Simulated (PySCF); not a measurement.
The aim was a calculation of C2H9AlO3 (SMILES CO.[CH3][Al]([OH])[OH]), singlet, at a GFN2-xTB geometry (such geometries of metal compounds can be far from the true shape) with PBE/6-31G in PySCF.

Input for PySCF:
```python
from pyscf import gto, scf, dft

mol = gto.M(
    atom='''
Al    0.161598    0.048565    0.654169
C     1.651870    1.317375    0.200624
H     2.302349    0.957223   -0.597087
H     2.299474    1.465384    1.064817
H     1.315640    2.311962   -0.093700
O     0.608908   -1.541859    0.804436
H     0.932496   -2.401017    1.018928
O    -1.149033    0.725689    1.436818
H    -1.683346    1.074138    2.131880
C    -0.554637   -0.576097   -2.315877
O    -0.818657   -0.041474   -1.040370
H    -1.397843   -1.172483   -2.674439
H     0.316114   -1.216600   -2.198616
H    -0.326428    0.211218   -3.038550
H    -1.572364    0.552321   -1.032976
''',
    basis='6-31g',
    charge=0,
    spin=0,
    verbose=4,
)

mf = dft.RKS(mol)
mf.xc = ',pbe'
mf.kernel()
```

Output, abridged:

```
PySCF version 2.14.0

[INPUT] verbose = 4
[INPUT] num. atoms = 15
[INPUT] num. electrons = 58
[INPUT] charge = 0
[INPUT] spin (= nelec alpha-beta = 2S) = 0
[INPUT] symmetry False subgroup None
[INPUT] Mole.unit = angstrom
[INPUT] Symbol           X                Y                Z      unit          X                Y                Z       unit  Magmom
[...]
nuclear repulsion = 325.110609853683
number of shells = 50
number of NR pGTOs = 192
number of NR cGTOs = 76
basis = 6-31g
ecp = {}

******** <class 'pyscf.dft.rks.RKS'> ********
method = RKS
initial guess = minao
damping factor = 0
level_shift factor = 0
DIIS = <class 'pyscf.scf.diis.CDIIS'>
diis_start_cycle = 1
diis_space = 8
diis_damp = 0
SCF conv_tol = 1e-09
SCF conv_tol_grad = None
SCF max_cycles = 50
direct_scf = True
direct_scf_tol = 1e-13
XC library pyscf.dft.libxc version 7.1.2
    S. Lehtola, C. Steigemann, M. J. T. Oliveira, and M. A. L. Marques,  SoftwareX 7, 1–5 (2018)
XC functionals = ,pbe
    J. P. Perdew, K. Burke, and M. Ernzerhof,  Phys. Rev. Lett. 77, 3865 (1996)
    J. P. Perdew, K. Burke, and M. Ernzerhof,  Phys. Rev. Lett. 78, 1396 (1997)
radial grids:
    Treutler-Ahlrichs [JCP 102, 346 (1995); DOI:10.1063/1.469408] (M4) radial grids

becke partition: Becke, JCP 88, 2547 (1988); DOI:10.1063/1.454033
pruning grids: <function nwchem_prune>
grids dens level: 3
symmetrized grids: False
atomic radii adjust function: <function treutler_atomic_radii_adjust>
small_rho_cutoff = 0
Set gradient conv threshold to 3.16228e-05
Initial guess from minao.
tot grids = 177936
init E= -493.763677946937
[...]
cycle= 1 E= -491.619091788375  delta_E= 2.14  |g|=  3.3  |ddm|= 9.65
[...]
cycle= 2 E= -477.624837711349  delta_E=   14  |g|= 7.59  |ddm|= 11.5
[...]
cycle= 3 E= -492.868798162898  delta_E= -15.2  |g|= 2.31  |ddm|= 7.24
[...]
cycle= 4 E= -493.659878142005  delta_E= -0.791  |g|=  1.3  |ddm|= 3.87
[...]
cycle= 5 E= -494.108777177761  delta_E= -0.449  |g|= 0.273  |ddm|= 2.38
[...]
cycle= 6 E= -494.094504848595  delta_E= 0.0143  |g|= 0.397  |ddm|= 0.746
[...]
cycle= 7 E= -494.12119401014  delta_E= -0.0267  |g|= 0.143  |ddm|= 0.584
[...]
cycle= 8 E= -494.125201939101  delta_E= -0.00401  |g|= 0.0539  |ddm|= 0.212
[...]
cycle= 9 E= -494.125723893762  delta_E= -0.000522  |g|= 0.0254  |ddm|= 0.112
[...]
cycle= 10 E= -494.125863560885  delta_E= -0.00014  |g|= 0.00646  |ddm|= 0.0377
[...]
cycle= 11 E= -494.125875918733  delta_E= -1.24e-05  |g|= 0.00119  |ddm|= 0.0155
[...]
cycle= 12 E= -494.125876469905  delta_E= -5.51e-07  |g|= 0.000272  |ddm|= 0.00415
[...]
cycle= 13 E= -494.125876494093  delta_E= -2.42e-08  |g|= 4.71e-05  |ddm|= 0.00071
[...]
cycle= 14 E= -494.125876494864  delta_E= -7.71e-10  |g|= 5.57e-06  |ddm|= 0.000129
[...]
Extra cycle  E= -494.125876494823  delta_E= 4.04e-11  |g|= 1.48e-05  |ddm|= 3.95e-05
converged SCF energy = -494.125876494823
```

Problem. What went wrong, and how is it mended?

Solution. A comma was put ahead of the name, which keeps the correlation part alone. The run ends without an error, but with the wrong result: -494.12588 Eh against -549.22043 Eh for the correct input (55.09 Eh). Signs: functional in use ,pbe in place of pbe. Mend: 'pbe'.
```diff
 mf = dft.RKS(mol)
-mf.xc = ',pbe'
+mf.xc = 'pbe'
 mf.kernel()
```
